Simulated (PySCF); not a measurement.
C₅H₉FO₂.
Numbering: `[CH3:1][CH2:2][C@@H:3]([CH2:4][F:5])[C:6](=[O:7])[OH:8]` (hydrogens: H9, H10, H11 on C1; H12, H13 on C2; H14 on C3; H15, H16 on C4; H17 on O8)

The closed-shell SCF was solved with PySCF and density fitting under several settings on one GFN2-xTB geometry (grid level 2 and gas phase unless stated).

```
                      settings  basis functions  SCF cycles     E (Eh)  HOMO (eV)  LUMO (eV)  dipole (D)
             LC-wPBE/def2-SVPD              241          14  -445.7076     -11.20       1.96        1.95
BP86/pcSseg-0, start guess sap               90          17  -445.2397      -6.68      -1.18        1.92
```

**Question.** Estimate the rows for these settings: (1) PW91/def2-SVPD, grid level 1; (2) mPW1PW91/6-31G*.

**Answer.** 
| settings | basis functions | SCF cycles | E (Eh) | HOMO (eV) | LUMO (eV) | dipole (D) |
| --- | --- | --- | --- | --- | --- | --- |
| PW91/def2-SVPD, grid level 1 | 241 | 13 | -445.8070 | -6.80 | -1.43 | 1.85 |
| mPW1PW91/6-31G* | 130 | 14 | -446.1360 | -7.96 | 0.36 | 1.81 |

**Question.** Over all rows, what range does the HOMO–LUMO gap span?

**Answer.** From 5.37 eV (PW91/def2-SVPD, grid level 1) to 13.16 eV (LC-wPBE/def2-SVPD). The functional of the narrowest has no exact exchange, that of the widest range-separated exact exchange.

**Question.** And the dipole moment?

**Answer.** From 1.81 D (mPW1PW91/6-31G*) to 1.95 D (LC-wPBE/def2-SVPD); the largest is 1.08 times the smallest, and the median is 1.89 D.

Whole jobs, the steps after the SCF included, on one thread of an AMD EPYC (shared host):

```tsv
settings	work after the SCF	wall time	peak memory
LC-wPBE/def2-SVPD	12 singlets by full TDDFT, 5 Tamm–Dancoff triplets, polarisability, density and orbital grids written	3.4 min	1.0 GiB
BP86/pcSseg-0, start guess sap	shieldings, charges and field gradients	45 s	0.66 GiB
PW91/def2-SVPD, grid level 1	3 singlets by full TDDFT, 2 Tamm–Dancoff triplets, polarisability	1.7 min	0.89 GiB
mPW1PW91/6-31G*	spin–spin couplings from 15 perturbed nuclei, spin–dipole term for 1 of them	47 s	0.84 GiB
```

Cycle counts include a coarse-grid stage where the run had one. All basis functions are spherical, in the Pople sets too.

The values belong to the conformer `[CH3:1][CH2:2][C@@H:3]([CH2:4][F:5])[C:6](=[O:7])[OH:8]`: C1–C2–C3–C4 171°, C2–C3–C4–F5 -64°, C2–C3–C6–O7 -78°, H–O8–C6–C3 -178°.
